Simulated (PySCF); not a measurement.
What settings do to a single point of Yb(CN)3

The sound run of Yb(CN)3 (singlet in the valence; each metal's 4f electrons, 13 of them, lie in its core potential, out of spins and levels) uses PySCF 2.14.0, RKS TPSS, Yb lcecp-1-SVP with ECP59, C def2-SVP, N def2-SVP; non-relativistic Hamiltonian with scalar-relativistic core potentials where named; density fitting; no spin-orbit coupling, grid (50, 194), threshold 1e-8 Eh and 55 cycles, at the relaxed geometry:

```xyz
7

Yb    0.0000    0.0000    0.0000
C     2.3084    0.0000    0.0000
N     3.4856    0.0000    0.0000
C    -1.1542    1.9991    0.0000
N    -1.7428    3.0187    0.0000
C    -1.1542   -1.9991    0.0000
N    -1.7428   -3.0186    0.0000
```

There Yb1 has a Mulliken charge of 1.34 e and the dipole about the centre of mass is 0.00 D. Each run below changes one thing and starts from free metal ions and neutral atoms unless it says otherwise; with 55 cycles, smearing, a level shift and second-order steps follow where DIIS fails, and their cycles count. Energy shifts count from the sound run. On f atoms grids over 110 angular points are at least (60, 302).

| change | outcome | cycles | energy shift (eV) | largest force component (eV/Å) | charge on Yb1 (e) | dipole about the centre of mass (D) |
| --- | --- | --- | --- | --- | --- | --- |
| threshold 1e-06 | converged | 7 | 0.0000 | 0.02 | 1.34 | 0.02 |
| N7 put 1.1 Å from Yb1, limit 74 cycles | not converged | 74 | – | – | – | – |
| grid (99, 590) | converged | 8 | -0.0017 | 0.00 | 1.34 | 0.00 |
| cycle limit 8 | not converged | 8 | – | – | – | – |

Problem. How does the run with this change end: all coordinates × 1.12?

Solution. outcome converged, cycles 11, energy shift (eV) 3.53, largest force component (eV/Å) 10.04, charge on Yb1 (e) 1.47, dipole about the centre of mass (D) 0.00.

Forces carry noise of the integration grid, about 0.01 to 0.03 eV/Å.

No frequency check is given that shows the relaxed geometry to be a minimum. An lcecp potential fixes the number of 4f electrons, so in runs with it no electron can move into or out of that shell.

Cost: 7 timed runs behind this (inputs of 7 atoms; 2 unconverged or failed) lasted 4.1 to 35 s of wall time each (median 18 s), on 2 threads of Arm Neoverse V1. The hosts were shared with other jobs, which can slow a run.
